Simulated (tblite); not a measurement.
Species: C6H10O2 (charge +1 and doublet state).
Bonds: C1–C2, C2–C3, C3–O4, O4–C5, C5–C6, C6–C7, C7–O8 (double). Hydrogens: H9, H10, H11 on C1; H12, H13 on C2; H14, H15 on C3; H16, H17 on C5; H18 on C6.
Bond orders are those of one Lewis drawing.

Computed with GFN2-xTB (tblite), gas phase: L-BFGS steps from a force-field or distance-geometry start until the largest atomic force falls under 0.01 eV/Å.

Step 123: E = -695.1044 eV
```
atom  x, y, z in Å  |  force x, y, z in eV/Å
C1     -2.8859   -1.0407   -0.3786   -0.031  -0.050   0.017
C2     -1.6517   -0.1826   -0.5458   -0.014  -0.032   0.034
C3     -0.4650   -0.7093    0.2737    0.012   0.001   0.025
O4      0.7188   -0.0595   -0.1061    0.062  -0.008   0.063
C5      1.4296    0.6551    0.8416   -0.028  -0.009   0.088
C6      2.7957    0.9629    0.3369   -0.073  -0.036   0.098
C7      3.8063    1.4810    1.0053    0.008   0.030   0.029
O8      4.7161    1.9084    1.5459   -0.061  -0.007  -0.020
H9     -2.7297   -2.0515   -0.7616   -0.028   0.103   0.025
H10    -3.1817   -1.1118    0.6678    0.013   0.005  -0.089
H11    -3.7008   -0.6079   -0.9567   -0.022  -0.020   0.041
H12    -1.3695   -0.1231   -1.5973    0.027  -0.013  -0.040
H13    -1.8459    0.8379   -0.2015   -0.036   0.042  -0.009
H14    -0.3377   -1.7741    0.0221    0.037   0.058  -0.014
H15    -0.6533   -0.6299    1.3510    0.021  -0.015  -0.012
H16     0.9162    1.6194    1.0687    0.012  -0.094  -0.058
H17     1.4603    0.1171    1.8109    0.057   0.058  -0.066
H18     2.9691    0.7147   -0.7012    0.045  -0.010  -0.113
```

Step 124: E = -695.1062 eV
```
atom  x, y, z in Å  |  force x, y, z in eV/Å
C1     -2.8843   -1.0399   -0.3806   -0.010  -0.019   0.005
C2     -1.6517   -0.1782   -0.5401   -0.002   0.013   0.014
C3     -0.4648   -0.7124    0.2755    0.007   0.005   0.006
O4      0.7238   -0.0722   -0.1059    0.042  -0.001   0.063
C5      1.4289    0.6536    0.8374   -0.011  -0.031   0.052
C6      2.7960    0.9579    0.3359    0.022  -0.036   0.011
C7      3.8013    1.4881    1.0049   -0.051  -0.010  -0.021
O8      4.7060    1.9243    1.5463   -0.043   0.006  -0.010
H9     -2.7266   -2.0461   -0.7722   -0.021   0.075   0.016
H10    -3.1804   -1.1195    0.6638    0.009  -0.002  -0.047
H11    -3.7002   -0.6046   -0.9539   -0.041  -0.003   0.018
H12    -1.3687   -0.1069   -1.5921    0.015  -0.022   0.005
H13    -1.8464    0.8400   -0.1843   -0.032  -0.002  -0.028
H14    -0.3458   -1.7771    0.0230    0.044   0.037  -0.022
H15    -0.6504   -0.6325    1.3524    0.018  -0.012   0.011
H16     0.9144    1.6174    1.0551   -0.015  -0.061  -0.051
H17     1.4599    0.1238    1.8098    0.047   0.039  -0.029
H18     2.9800    0.6905   -0.6998    0.022   0.024   0.008
```

Step 125: E = -695.1083 eV
```
atom  x, y, z in Å  |  force x, y, z in eV/Å
C1     -2.8818   -1.0376   -0.3848    0.008   0.068  -0.004
C2     -1.6500   -0.1713   -0.5302    0.010   0.039  -0.024
C3     -0.4640   -0.7184    0.2803   -0.007   0.001  -0.013
O4      0.7320   -0.0939   -0.1026    0.000  -0.010   0.045
C5      1.4277    0.6494    0.8328    0.026  -0.035   0.006
C6      2.7965    0.9489    0.3351    0.062  -0.027  -0.029
C7      3.7934    1.4985    1.0017   -0.042  -0.010  -0.029
O8      4.6914    1.9515    1.5403   -0.049   0.003  -0.010
H9     -2.7244   -2.0346   -0.7912    0.003  -0.010  -0.022
H10    -3.1791   -1.1330    0.6557    0.001  -0.006   0.025
H11    -3.6982   -0.5949   -0.9497   -0.063   0.019  -0.011
H12    -1.3633   -0.0853   -1.5815   -0.002  -0.032   0.045
H13    -1.8462    0.8430   -0.1613   -0.024  -0.035  -0.031
H14    -0.3598   -1.7829    0.0242    0.057   0.019  -0.026
H15    -0.6455   -0.6388    1.3569    0.014  -0.009   0.038
H16     0.9088    1.6128    1.0328   -0.030  -0.034  -0.036
H17     1.4601    0.1333    1.8104    0.029   0.021   0.025
H18     2.9934    0.6595   -0.6939    0.007   0.036   0.051
```

Step 126: E = -695.1101 eV
```
atom  x, y, z in Å  |  force x, y, z in eV/Å
C1     -2.8779   -1.0297   -0.3958   -0.020   0.053  -0.026
C2     -1.6435   -0.1614   -0.5061    0.018   0.042  -0.032
C3     -0.4611   -0.7391    0.2929   -0.020  -0.012  -0.024
O4      0.7458   -0.1364   -0.0894   -0.025   0.011   0.066
C5      1.4223    0.6489    0.8270    0.035  -0.078  -0.037
C6      2.7969    0.9293    0.3360    0.198  -0.007  -0.113
C7      3.7797    1.5218    0.9900   -0.040  -0.033  -0.066
O8      4.6685    2.0087    1.5158   -0.119  -0.031  -0.043
H9     -2.7298   -2.0085   -0.8532    0.012   0.061   0.018
H10    -3.1748   -1.1732    0.6404    0.016   0.004  -0.012
H11    -3.6934   -0.5553   -0.9387   -0.043   0.002   0.015
H12    -1.3505   -0.0459   -1.5533   -0.005  -0.035   0.057
H13    -1.8367    0.8437   -0.1080   -0.025  -0.077  -0.034
H14    -0.3798   -1.8010    0.0217    0.071   0.015  -0.026
H15    -0.6354   -0.6690    1.3708    0.011   0.000   0.045
H16     0.8977    1.6180    0.9787   -0.033  -0.054  -0.025
H17     1.4460    0.1698    1.8240    0.007   0.040   0.017
H18     3.0170    0.5855   -0.6778   -0.039   0.097   0.222
```

**Question.** Estimate the geometry and energy of step 127. (The exact step hangs on the optimiser's Hessian estimate; all steps are aligned on step 126, rigid shifts and turns removed.)

**Answer.** E = -695.1130 eV, largest force 0.240 eV/Å
```
atom  x, y, z in Å  |  force x, y, z in eV/Å
C1     -2.8784   -1.0180   -0.4070   -0.004   0.070  -0.054
C2     -1.6362   -0.1585   -0.4911    0.019   0.018  -0.031
C3     -0.4614   -0.7521    0.3099   -0.029  -0.008   0.003
O4      0.7581   -0.1735   -0.0687   -0.086  -0.029  -0.043
C5      1.4252    0.6351    0.8303    0.061  -0.129  -0.096
C6      2.7937    0.9201    0.3348    0.218   0.099  -0.011
C7      3.7656    1.5413    0.9756   -0.077  -0.070  -0.084
O8      4.6476    2.0511    1.4877    0.012   0.044   0.042
H9     -2.7443   -1.9831   -0.8917    0.067  -0.014  -0.003
H10    -3.1813   -1.1872    0.6201   -0.013   0.003   0.091
H11    -3.6871   -0.5256   -0.9419   -0.073   0.056   0.005
H12    -1.3321   -0.0425   -1.5324    0.022  -0.001  -0.029
H13    -1.8296    0.8450   -0.0915   -0.010  -0.063  -0.003
H14    -0.3960   -1.8115    0.0331    0.069  -0.049  -0.026
H15    -0.6318   -0.6824    1.3879   -0.016   0.008   0.060
H16     0.8942    1.5976    0.9585   -0.114   0.065   0.034
H17     1.4642    0.1740    1.8304   -0.036   0.003   0.147
H18     3.0206    0.5764   -0.6692   -0.012  -0.003  -0.002
```

The energy changes by -0.0029 eV. The first-order estimate −F·Δx gives -0.0078 eV and the mean of the old and new forces, exact on a quadratic surface, -0.0030 eV. The step makes an angle of 81° with the force vector and moves no atom by more than 0.055 Å.

What follows is the cost of the whole relaxation. Time: 1.4 s. Hardware: Arm Neoverse V1, one thread, on a shared host.
